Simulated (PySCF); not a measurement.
Compound: C4H4ClF2O (doublet state).
Z-matrix (Å and degrees, GFN2-xTB geometry), rows numbered from 1:
```
F 
C   1  1.3324
F   2  1.3324  1  110.59
C   2  1.4478  1  120.66  3  -148.89
Cl  4  1.8528  2  110.01  1    72.90
C   4  1.5327  2  116.58  1  -156.04
O   6  1.4257  4   90.84  2   111.26
C   7  1.4257  6   92.89  4     6.36
H   6  1.0923  4  115.70  2    -4.47
H   6  1.0923  4  114.23  2  -133.99
H   8  1.0923  4  115.65  2     4.52
H   8  1.0924  4  114.21  2   133.99
```

The hyperfine couplings belong to this conformer and change with its torsions.

The species is `F[C](F)C1(Cl)COC1` [radical].

The calculation used UKS B3LYP, pcH-1 on C Cl F H O, non-relativistic, mean-field spin-orbit, GIAO in PySCF. The structure is a single GFN2-xTB conformer in the gas phase; no vibrational or solvent corrections. Couplings are sensitive to structure, and on GFN2-xTB geometries they can be far from those on DFT ones. The SCF solution wasn't tested for stability.

Principal values of hyperfine tensors in MHz (contact, dipolar and spin–orbit terms together), for some of the nuclei:

```csv
atom,isotope,A1,A2,A3,alike by the symmetry of this geometry
C2,13C,175.17,175.32,412.33,none
F3,19F,-33.01,-5.02,608.69,F1
C4,13C,66.26,72.21,79.84,none
C6,13C,3.90,4.05,7.63,C8
H10,1H,1.73,2.44,6.79,H12
O7,17O,-1.14,-0.91,-0.51,none
H11,1H,-3.24,-2.13,7.89,H9
```

Q: Give the isotropic coupling of each nucleus in MHz and in mT (g = 2.0056), and the anisotropic part.

A: a_iso = (A1 + A2 + A3)/3, Ti = Ai − a_iso; 1 mT corresponds to 28.071 MHz. The tensors hold a spin–orbit part: the run splits a_iso into a_FC + a_SO, and T includes its anisotropic share.

| atom | a_iso (MHz) | a_FC | a_SO | a_iso (mT) | T1 | T2 | T3 |
| --- | --- | --- | --- | --- | --- | --- | --- |
| C2 | 254.27 | 254.13 | 0.14 | 9.058 | -79.10 | -78.96 | 158.06 |
| F3 | 190.22 | 189.11 | 1.11 | 6.776 | -223.23 | -195.24 | 418.47 |
| C4 | 72.77 | 72.80 | -0.03 | 2.592 | -6.51 | -0.56 | 7.07 |
| C6 | 5.20 | 5.21 | -0.01 | 0.185 | -1.30 | -1.14 | 2.44 |
| H10 | 3.65 | 3.65 | 0.00 | 0.130 | -1.93 | -1.21 | 3.14 |
| O7 | -0.85 | -0.85 | 0.00 | -0.030 | -0.29 | -0.06 | 0.34 |
| H11 | 0.84 | 0.84 | 0.00 | 0.030 | -4.08 | -2.97 | 7.05 |

Q: What spin density at the nucleus of C4 lies behind its contact coupling (g_N = 1.40482)?

A: a_FC = (2μ0/3) gₑ μB g_N μN ρ(0)/(2S·h) = 800.24 MHz × g_N × ρ(0)/(2S), with ρ in bohr⁻³. With a_FC = 72.80 MHz and 2S = 1, ρ(0) = 0.06476 bohr⁻³.

Q: Cl5 (35Cl, g_N = 0.54792) isn't in the table. Its spin density at the nucleus is 0.06674 bohr⁻³. What is its contact coupling?

A: By the same relation, a_FC = 29.3 MHz. The spin–orbit term adds +0.83 MHz. Its full tensor has the principal values 4.83, 6.15, 79.29 MHz.

Q: Name the largest traceless tensor T of the table and describe it.

A: F3: -223.2, -195.2, 418.5 MHz (the dipolar term alone has -224.6, -195.2, 419.9), nearly axial, close to the ratio −1:−1:+2.

Q: In a single crystal, with the field along each principal axis of the tensor of C2 in turn, what first-order splitting does this nucleus give (isotropic g, quadrupole terms neglected)?

A: 2 lines (I = 1/2), spaced by |A_i|/(g × 13.996): 6.24, 6.25, 14.69 mT along the axes of A1, A2 and A3.

The PySCF run behind this (12 atoms in its input) took 2.3 min of wall time on one thread of Intel Xeon at 2.5 GHz, with a peak memory of 0.94 GiB. The host was shared, so the time is rough.
